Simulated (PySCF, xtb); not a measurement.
Ga(H)(OH)2(SH2) (GaH5O2S), SMILES S.[OH][GaH][OH] (of its parts, which are bonded in the computed structure), neutral, multiplicity 1.

GFN2-xTB in xtb 6.7.1 at its own geometry gives an orbital gap of 5.22 eV and a dipole moment of 1.05 D.

Geometry optimised at B3LYP-D3(BJ)/def2-SVP. The structure was generated by enumeration; whether it is a known compound was not checked. Other conformers were not sampled.

### Question
What does CAM-B3LYP/def2-TZVP in PySCF give? (The exact figures need the calculation; the answer reports its results.)

### Answer
gap 10.38 eV (levels -9.33 and 1.05 eV), dipole 1.82 D.
